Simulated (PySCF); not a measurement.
**Unknown compound**

The spectra below were simulated for a compound C$_{4}$H$_{12}$BN.

$^{1}$H NMR (600 MHz, computed): δ 4.86 (br, 1H), 3.76 (br s, 1H), 2.95 (s, 3H), 0.89 (d, J = 8.4 Hz, 6H), 0.80 (sept, J = 8.4 Hz, 1H).

$^{13}$C{$^{1}$H} NMR (computed): δ 37.1 (CH3), 19.9 (CH), 18.8 (CH3, 2C).

[PySCF 2.14: PBE0-D3(BJ)/def2-SVP structure; NMR shieldings at PBE0/pcSseg-1/GIAO; spin–spin couplings from B3LYP/pcJ-1 (spin–dipole term only in couplings to heteroatoms); non-relativistic; averaged over atoms made equivalent by symmetry, fast rotation or ring inversion; no solvent; a single conformation]

δ = σ(ref) − σ, references computed at the same level: TMS for $^{1}$H (σ = 31.27 ppm) and $^{13}$C (σ = 184.41 ppm).

Which candidate is it?
A. CB(C)N(C)C
B. [NH3+][BH2-]C1CCC1
C. CNBC(C)C
D. C=C(C)[B@@H-](C)[NH3+]
E. [BH3-][N@@H+](C)C1CC1
F. CCB(N)CC

## Answers

C. 

1. 3 carbon signals for 4 carbons: some carbons are equivalent by symmetry or fast rotation.
2. Carbon types of the structure: 1 × CH, 3 × CH3, leaving 2 H on heteroatoms.
3. δC 37.1: methyl carbon bonded to N; pulled downfield by the heteroatom.
4. δC 18.8: methyl carbon; a saturated carbon with 1 carbon neighbour and no heteroatom attached.
5. δH 3.76: hydrogen on a nitrogen bonded to C, B; labile proton, position sensitive to the medium.
6. δH 2.95: hydrogen on a methyl carbon bonded to N; its carbon carries N, an electronegative neighbour.
7. δH 0.80: hydrogen on an sp3 CH bonded to B.

The others: CCB(N)CC would give 2 carbon signals, not 3; CB(C)N(C)C would give 2 carbon signals, not 3; C=C(C)[B@@H-](C)[NH3+] would give 4 carbon signals, not 3; [BH3-][N@@H+](C)C1CC1 would give 4 carbon signals, not 3; [NH3+][BH2-]C1CCC1 would give 6 signals for carbon-bound and other non-exchanging H, not 4.

The OH or NH signal is concentration- and solvent-dependent in practice; the value given is the gas-phase one. Hydrogens on boron are broadened and split by $^{11}$B (spin 3/2, 80 %) and 10B (spin 3). A carbon bonded to boron is broadened by the quadrupolar boron nucleus and is often missing from a measured spectrum. Multiplet labels drop couplings under 1 Hz and merge nearly equal ones. Unscaled 3J(H,H) at this level run about 10 % above measured values. Shifts are as computed. Against solution values, carbons near 30 ppm lie about +2 ppm off and those near 130 ppm about +5 ppm. Of 1211 compounds with measured shifts, 218 miss one by over three times the rms of a fit or turn the order of signals round; such compounds aren't used in these exercises. Couplings to exchangeable protons are dropped. 3J across rotatable bonds or in flexible rings reflects this conformer alone.

Wall time of the runs with 18 atoms in the input: PBE0/pcSseg-1 NMR shielding (6 runs), 14 to 20 s each; B3LYP/pcJ-1 indirect spin-spin coupling, 72 s. They ran on one thread of Intel Xeon 6975P-C (where recorded). The times give a sense of scale, and aren't a controlled comparison. Some hosts were shared, so the times are rough.
